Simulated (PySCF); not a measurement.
A species of formula C6H10O2SSi has this rotational fingerprint, computed with PBE0/pcSseg-1 in PySCF (dipole) on a GFN2-xTB geometry, gas phase:

| Property | Result |
| --- | --- |
| Rotational constants | A = 1584, B = 620.7, C = 517.0 MHz |
| Dipole components | \|μa\| = 1.12 D, \|μb\| = 0.44 D, \|μc\| = 1.07 D |
| Inertial defect | -155.74 u·Å² |
| κ | -0.81 |

**Question.** Which structure is it? (One computed conformer of each.)
A. `[CH3:1][C:2](=[O:3])/[CH:4]=[CH:5]/[Si@H:6]1[O:7][CH2:8][CH2:9][S:10]1` with C1–C2–C4–C5 175°, C4–C5–Si6–O7 -9°, C5–Si6–O7–C8 134°, Si6–O7–C8–C9 -39°, O7–C8–C9–S10 45°, C8–C9–S10–Si6 -29°
B. `[CH3:1][O:2][C@@H:3]([SiH2:4][CH:5]=[C:6]=[O:7])[C:8]([CH3:9])=[S:10]` with C1–O2–C3–Si4 160°, O2–C3–Si4–C5 -55°, C3–Si4–C5–C6 23°, O2–C3–C8–C9 -24°
C. `[CH3:1][O:2][c:3]1[cH:4][s:5][c:6]([CH2:7][O:8][SiH3:9])[cH:10]1` with C1–O2–C3–C4 2°, S5–C6–C7–O8 99°, C6–C7–O8–Si9 -54°

**Answer.** B. It is CO[C@@H]([SiH2]C=C=O)C(C)=S, an asymmetric top, point group C1. The candidates at the same level (rigid rotor, commonest isotopes):

| SMILES | A (MHz) | B (MHz) | C (MHz) | μa (D) | μb (D) | μc (D) | Δ (u·Å²) | point group | rotor |
| --- | --- | --- | --- | --- | --- | --- | --- | --- | --- |
| CO[C@@H]([SiH2]C=C=O)C(C)=S | 1584 | 620.7 | 517.0 | 1.12 | 0.44 | 1.07 | -155.74 | C1 | asymmetric top |
| CC(=O)/C=C/[Si@H]1OCCS1 | 2017 | 457.0 | 429.8 | 1.55 | 3.55 | 0.48 | -180.62 | C1 | near-prolate asymmetric top |
| COc1csc(CO[SiH3])c1 | 2015 | 508.6 | 481.5 | 2.13 | 0.91 | 0.44 | -194.91 | C1 | near-prolate asymmetric top |

`COc1csc(CO[SiH3])c1` has A 27 % too high; `CC(=O)/C=C/[Si@H]1OCCS1` has A 27 % too high. No structure here is proved a minimum.

Timing: 3 timed runs behind this (PBE0/pcSseg-1 NMR shielding; inputs of 20 atoms) took 63 s to 1.9 min of wall time each, on one thread of Arm Neoverse N1 or Arm Neoverse V1. The hosts were shared with other jobs, which can slow a run.
